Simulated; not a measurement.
Consider the formal exchange of groups at a Ga–C bond: `[F][GaH][CH2]S` + `BF` → `F[BH][GaH][F]` + CH₃SH.

Isolated molecules relaxed with PBE0-D4/def2-TZVP; ΔE leaves out vibrations. CBS: MP2 limit from def2 TZ/QZ plus the TZ coupled-cluster correction, frozen cores. This one scheme is used for every species. Functionals use def2-TZVPP. For Ga outer-core shells are correlated without core-valence functions, which leaves a few kJ/mol of doubt a bond. Scalar relativity is left out up to krypton. One conformer a species, not always the lowest. Close contacts that the SMILES don't draw, and that count in the energies: S···Ga 2.77 Å in `[F][GaH][CH2]S`.

| species | CAM-B3LYP-D4 energy (Eh) |
| --- | --- |
| `[F][GaH][CH2]S` | -2463.59921 |
| `BF` | -125.94052 |
| `F[BH][GaH][F]` | -2150.81865 |
| CH₃SH | -438.71579 |

Question: Work out ΔE.

Answer: ΔE = (-2150.81865) + (-438.71579) − (-2463.59921) − (-125.94052) = 0.00529 Eh = +0.14 eV. CCSD(T)/CBS gives +0.24 eV.

Largest T1 diagnostic among the species: 0.015.

The D4 term adds +0.07 eV with B3LYP and +0.03 eV with PBE0; it sums over pairs of atoms, weighted by their polarisabilities, and B3LYP, whose exchange is more repulsive, gets the larger term. From BLYP to BHLYP (50 % exact exchange), in def2-TZVPP and without D4, ΔE moves by +0.06 eV. Leaving LDA and LC-ωPBE aside and taking each functional with its dispersion term where it has one, the values, not all of them listed here, spread over 0.08 eV, from PBE-D4 to PBE-QIDH. LDA lies +0.10 eV from PBE without D4.

B3LYP here is the variant with VWN-RPA as its local correlation; programs differ in this.

Wall times of runs on species here (4 to 8 atoms): PBE-D4/def2-TZVPP single point (4 runs), 0.4 to 2.6 s each; CAM-B3LYP-D4/def2-TZVPP single point (4 runs), 0.4 to 4.7 s each; PBE0-D4/def2-TZVP relaxation (4 runs), 1.9 to 67 s each; PBE0-D4/def2-TZVP vibrational analysis (4 runs), 2.1 to 93 s each. They ran on 2 to 4 threads of Arm Neoverse V1 or Intel Xeon 6975P-C (where recorded). Some hosts were shared, so the times are rough. The program was a development build.
